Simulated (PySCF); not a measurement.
Identify the unknown among the candidates.

All candidates are C4H9Br.

| technique | computed result |
| --- | --- |
| NMR, other nuclei | isotropic shieldings of nuclei other than C and H, by class: 1923 (1 Br) ppm [GIAO B97-2/pcSseg-2] |
| Rotational structure | rotational constants A, B, C: 4.581, 2.051, 2.051 GHz [PBE0-D3(BJ)/def2-TZVP] |
| 1H NMR | chemical shifts (computed TMS as zero) by class: 1.66 (9 H) ppm [GIAO B97-2/pcSseg-2] |
| 13C NMR | chemical shifts (computed TMS as zero) by class: 75.2 (1 C), 38.3 (3 C) ppm [GIAO B97-2/pcSseg-2] |
| Dipole | 2.40 D [B97-2/pcSseg-2] |

The electronic properties come from PySCF, for the isolated species, density fitting. Levels stand in brackets. Isolated species at its PBE0-D3(BJ)/def2-TZVP geometry, gas phase. The calculation is non-relativistic and has no spin–orbit coupling, an omission that weighs most on bromine. NMR classes are plain means over equivalent atoms (diastereotopic ones count apart unless rotation or inversion swaps them), as if these changed places fast.

Question: Which candidate is it?
A. `CCCCBr`
B. `CC(C)(C)Br`
C. `CC[C@H](C)Br`
D. `CC(C)CBr`

Answer: B. It is `CC(C)(C)Br`. Numbering: `[CH3:1][C:2]([CH3:3])([CH3:4])[Br:5]`. Its formula, C4H9Br, gives 0 degrees of unsaturation, so no ring and no π bond. 4 carbons fall into 2 classes; from least to most shielded: sp3 C–Br carbon [C2] (75.2 ppm), methyl carbon [C1/C3/C4] (38.3 ppm, 3 C). All hydrogens form one class (1.66 ppm): methyl hydrogen. The other shieldings belong to: 1923 ppm, alkyl bromine [Br5]. The optimised geometry has point group C3v and is a prolate symmetric top. NMR values of atoms bound to Br lack the spin–orbit term that these neighbours bring.

The others, at the same levels:
- `CC[C@H](C)Br` fails: it has 4 carbon classes against 2; its computed 13C shifts are 67.3 (1 C), 39.4 (1 C), 30.5 (1 C), 15.9 (1 C) ppm, 1H shifts are 3.89 (1 H), 1.79 (1 H), 1.57 (3 H), 1.55 (1 H), 1.17 (3 H) ppm and rotational constant A is 3.896 GHz (against 4.581 GHz).
- `CCCCBr` fails: it has 4 carbon classes against 2; its computed 13C shifts are 45.3 (1 C), 42.8 (1 C), 28.0 (1 C), 17.3 (1 C) ppm, 1H shifts are 3.28 (2 H), 1.74 (2 H), 1.26 (2 H), 1.02 (3 H) ppm and rotational constant A is 16.036 GHz (against 4.581 GHz).
- `CC(C)CBr` fails: it has 3 carbon classes against 2; its computed 13C shifts are 53.7 (1 C), 37.4 (1 C), 23.5 (2 C) ppm, 1H shifts are 3.22 (2 H), 1.82 (1 H), 1.05 (6 H) ppm and rotational constant A is 7.568 GHz (against 4.581 GHz).

Each candidate is one conformer, not necessarily the lowest. Dipoles, sizes and rotational constants follow the conformer. The torsions of the flexible species, by atom-mapped SMILES:
- `[CH3:1][CH2:2][C@H:3]([CH3:4])[Br:5]`: C1–C2–C3–C4 -174°
- `[CH3:1][CH2:2][CH2:3][CH2:4][Br:5]`: C1–C2–C3–C4 180°, C2–C3–C4–Br5 180°
- `[CH3:1][CH:2]([CH3:3])[CH2:4][Br:5]`: C1–C2–C4–Br5 -64°

Wall times with 14 atoms in the input: B97-2/pcSseg-2 NMR shielding (4 runs), 52 s to 1.8 min each; PBE0-D3(BJ)/def2-TZVP geometry optimisation (4 runs), 3.2 to 11 min each. They ran on 1 to 2 threads of various AMD EPYC, Arm Neoverse and Intel Xeon processors. Each time covers all that its run computed. The hosts were shared, so the times are rough.
